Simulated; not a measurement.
Effect of the nuclear size on neutral meitnerium, [Rn] 5f14 6d7 7s2. Calculated with a radial shooting solver on a logarithmic mesh with Libxc functionals: Dirac Kohn-Sham, exchange-only LDA, spin-unpolarised, spherical densities, finite nucleus; open shells are shared between the two j in proportion to 2j + 1; Fermi nuclear charge, rms radius 6.02 fm. The rms radius is varied about that value; shifts are against it.

rms radius (fm)  total energy shift (eV)  density at nucleus (e/bohr^3)  1s1/2 shift (meV)  2s1/2 shift (meV)  6s1/2 shift (meV)  6p1/2 shift (meV)  7s1/2 shift (meV)  6d5/2 shift (meV)  7p1/2 (empty) shift (meV)
5.3996                              -383                      2.923e+07            -139000             -28500               -129              -12.9              -11.9               5.17                      0.834
5.6584                              -224                      2.808e+07             -81100             -16600              -75.6              -7.57              -6.95               3.02                      0.487
6.0196                                 0                      2.662e+07              0.000              0.000              0.000              0.000              0.000              0.000                      0.000
6.5975                               363                      2.459e+07             131000              26900                122               12.3               11.2              -4.89                     -0.785
6.766                                469                      2.406e+07             170000              34800                158               16.0               14.5              -6.33                      -1.02

Slopes of the eigenvalues against <r^2> in GHz/fm^2, as finite differences over the two radii next to the reference (eigenvalue slopes, not the field-shift constants of lines): 1s1/2 4460000, 2s1/2 915000, 6s1/2 4150, 6p1/2 418, 7s1/2 382, 6d5/2 -166, 7p1/2 (empty) -26.7.

Run times: 5 timed runs behind this needed 0.21 s of wall time each, on one thread (processor not recorded).
